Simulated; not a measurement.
`C=C([SeH])BF`, 9 atoms. Total charge 0; spin multiplicity 1. Correlated methods include outer-core shells of Se, which these sets cover unevenly. Scalar relativity is left out up to krypton. All runs use 4 threads of an Arm Neoverse V1 on a shared host. Correlated methods freeze the cores.

(1) How many basis functions does each run have, and how long does it take? RKS ωB97M-V/def2-SVP energy; RKS PBE0-D4/def2-TZVP relaxation (7 steps); direct RPA on PBE orbitals/def2-TZVPP energy; RKS PBE0-D4/def2-QZVPP energy; RKS B2PLYP (frozen core)/def2-TZVPP energy; RHF-CCSD(T)/def2-TZVPP energy; RKS PBE0-D4/def2-TZVP frequencies; RKS PBE0-D4/def2-SVP energy; RHF-CCSD(T)/def2-SVP energy; RKS B97M-V/def2-TZVPP energy; RHF-MP2/def2-QZVPP energy; RKS PBE-D4/def2-TZVPP energy and forces. (Best estimate.)

## Answers

(1) The calculation gave: Other jobs shared the machine, so times are rough.

| level | job | functions | wall time | peak host memory (GiB) |
| --- | --- | --- | --- | --- |
| RKS PBE0-D4/def2-SVP | energy | 108 | 1.3 s | 0.49 |
| RKS PBE-D4/def2-TZVPP | energy and forces | 228 | 2.5 s | 0.28 |
| RKS ωB97M-V/def2-SVP | energy | 108 | 5 s | 0.49 |
| RKS B2PLYP (frozen core)/def2-TZVPP | energy | 228 | 6.5 s | 0.6 |
| direct RPA on PBE orbitals/def2-TZVPP | energy | 228 | 7.5 s | 0.58 |
| RHF-CCSD(T)/def2-SVP | energy | 108 | 8 s | 0.53 |
| RKS PBE0-D4/def2-QZVPP | energy | 437 | 9 s | 1.5 |
| RKS B97M-V/def2-TZVPP | energy | 228 | 9 s | 0.36 |
| RHF-MP2/def2-QZVPP | energy | 437 | 27 s | 2.5 |
| RKS PBE0-D4/def2-TZVP | relaxation (7 steps) | 196 | 28 s | 0.51 |
| RKS PBE0-D4/def2-TZVP | frequencies | 196 | 2.3 min | 0.51 |
| RHF-CCSD(T)/def2-TZVPP | energy | 228 | 2.9 min | 4.1 |
